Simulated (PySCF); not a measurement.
**Radial density of At (astatine, neutral)**

UHF, [Xe] 4f14 5d10 6s1 6p5 6d1, one real determinant (an excited configuration). Calculation: PySCF 2.14, in aug-cc-pwCVDZ-PP with ECP60MDF (6s5p4d1f, 48 functions); scalar relativity through the core potential. This is the valence pseudo-density: the core potential removes the inner electrons and smooths the orbitals near the nucleus.

```json
{"r (bohr)": "0.00918", "4πr²ρ (e/bohr)": "1.074e-05", "4πr²(ρα − ρβ)": "0.0000"}
{"r (bohr)": "0.0154", "4πr²ρ (e/bohr)": "2.855e-05", "4πr²(ρα − ρβ)": "0.0000"}
{"r (bohr)": "0.0260", "4πr²ρ (e/bohr)": "6.844e-05", "4πr²(ρα − ρβ)": "0.0000"}
{"r (bohr)": "0.0437", "4πr²ρ (e/bohr)": "0.0001344", "4πr²(ρα − ρβ)": "0.0000"}
{"r (bohr)": "0.0735", "4πr²ρ (e/bohr)": "0.0003075", "4πr²(ρα − ρβ)": "0.0000"}
{"r (bohr)": "0.124", "4πr²ρ (e/bohr)": "0.002168", "4πr²(ρα − ρβ)": "0.0001"}
{"r (bohr)": "0.208", "4πr²ρ (e/bohr)": "0.02823", "4πr²(ρα − ρβ)": "0.0007"}
{"r (bohr)": "0.350", "4πr²ρ (e/bohr)": "0.7091", "4πr²(ρα − ρβ)": "0.0247"}
{"r (bohr)": "0.588", "4πr²ρ (e/bohr)": "12.86", "4πr²(ρα − ρβ)": "0.3079"}
{"r (bohr)": "0.989", "4πr²ρ (e/bohr)": "21.57", "4πr²(ρα − ρβ)": "-0.0275"}
{"r (bohr)": "1.66", "4πr²ρ (e/bohr)": "6.028", "4πr²(ρα − ρβ)": "1.2715"}
{"r (bohr)": "2.80", "4πr²ρ (e/bohr)": "2.425", "4πr²(ρα − ρβ)": "0.8589"}
{"r (bohr)": "4.71", "4πr²ρ (e/bohr)": "0.4471", "4πr²(ρα − ρβ)": "0.2341"}
{"r (bohr)": "7.92", "4πr²ρ (e/bohr)": "0.002813", "4πr²(ρα − ρβ)": "0.0012"}
```

⟨L²⟩ = 7.91 against 12 for a pure F term, so this real determinant mixes terms. Energies and moments cover only the electrons outside the core potential. Spin-orbit coupling, absent here, splits the open shell strongly. The outer electron is Rydberg-like, and this basis confines it to a smaller radius and binds it less than a complete one would.

(1) Where is the radial spin density 4πr²(ρα − ρβ) most negative, and why is it negative at all?

## Answers

(1) Around r = 0.989 bohr, down to -0.0275 e/bohr: exchange with the open shell polarises the paired shells in an unrestricted calculation.
